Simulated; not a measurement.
Ionisation ladder of technetium, from Tc I to Tc XXII. Each ion is in the ground configuration listed by NIST, and IE = E(next ion) - E(this ion). Calculated with a radial shooting solver on a logarithmic mesh with Libxc functionals: scalar-relativistic Kohn-Sham, PBE, spin-unpolarised, spherical densities, point nucleus.

| species | configuration | IE, Delta-SCF (eV) | -e(HOMO) (eV) | HOMO | <r> HOMO (bohr) | IE, NIST (eV) | kind | error (eV) |
|---|---|---|---|---|---|---|---|---|
| Tc I | [Kr] 4d5 5s2 | 8.154 | 5.043 | 5s | 3.30 | 7.119 | exp. | +1.034 |
| Tc II | [Kr] 4d5 5s1 | 14.852 | 11.394 | 5s | 3.04 | 15.260 | semi-emp. | -0.408 |
| Tc III | [Kr] 4d5 | 28.706 | 22.501 | 4d | 1.62 | 29.550 | semi-emp. | -0.844 |
| Tc IV | [Kr] 4d4 | 42.035 | 35.154 | 4d | 1.52 | 41 | theory | +1.035 |
| Tc V | [Kr] 4d3 | 56.572 | 49.122 | 4d | 1.44 | 57 | theory | -0.428 |
| Tc VI | [Kr] 4d2 | 72.154 | 64.206 | 4d | 1.37 | 72 | theory | +0.154 |
| Tc VII | [Kr] 4d1 | 88.667 | 80.271 | 4d | 1.32 | 88 | theory | +0.667 |
| Tc VIII | [Kr] | 152.29 | 142.26 | 4p | 1.09 | 150 | theory | +2.3 |
| Tc IX | [Ar] 3d10 4s2 4p5 | 172.82 | 162.51 | 4p | 1.07 | 169 | theory | +3.8 |
| Tc X | [Ar] 3d10 4s2 4p4 | 193.86 | 183.30 | 4p | 1.05 | 190 | theory | +4.0 |
| Tc XI | [Ar] 3d10 4s2 4p3 | 215.37 | 204.59 | 4p | 1.03 | 214 | theory | +1.4 |
| Tc XII | [Ar] 3d10 4s2 4p2 | 237.29 | 226.32 | 4p | 1.01 | 239 | theory | -1.7 |
| Tc XIII | [Ar] 3d10 4s2 4p1 | 259.57 | 248.43 | 4p | 0.993 | 262.1 | semi-emp. | -2.5 |
| Tc XIV | [Ar] 3d10 4s2 | 316.22 | 304.34 | 4s | 0.932 | 311 | theory | +5.2 |
| Tc XV | [Ar] 3d10 4s1 | 340.43 | 328.28 | 4s | 0.919 | 338.6 | semi-emp. | +1.9 |
| Tc XVI | [Ar] 3d10 | 606.71 | 579.64 | 3d | 0.388 | 604 | theory | +2.7 |
| Tc XVII | [Ar] 3d9 | 662.23 | 634.34 | 3d | 0.381 | 655 | theory | +7.2 |
| Tc XVIII | [Ar] 3d8 | 719.40 | 690.70 | 3d | 0.374 | 713 | theory | +6.4 |
| Tc XIX | [Ar] 3d7 | 778.20 | 748.70 | 3d | 0.367 | 773 | theory | +5.2 |
| Tc XX | [Ar] 3d6 | 838.59 | 808.31 | 3d | 0.361 | 829 | theory | +9.6 |
| Tc XXI | [Ar] 3d5 | 900.54 | 869.50 | 3d | 0.355 | 904 | theory | -3.5 |
| Tc XXII | [Ar] 3d4 | 964.04 | 932.24 | 3d | 0.349 | 968 | theory | -4.0 |

Reference values: NIST Atomic Spectra Database (exp. = measured, semi-emp. = semi-empirical, theory = theoretical value adopted there). The ionisation energy per charge of the ion left behind rises most, in proportion, at Tc XVI ([Ar] 3d10), from 22.695 to 37.919 eV. Against the entries that are not theoretical the mean signed error is +1.7 % and the largest +14.5 %. Spin polarisation and multiplet splitting are left out, so open shells lie too high by an amount that depends on their filling.

Beside tabulated values, note that spin-unpolarised runs miss the spin-polarisation part of the exchange energy of open shells.

Run times: 23 timed runs behind this took 0.08 to 0.12 s of wall time each (median 0.1 s), on one thread (processor not recorded).
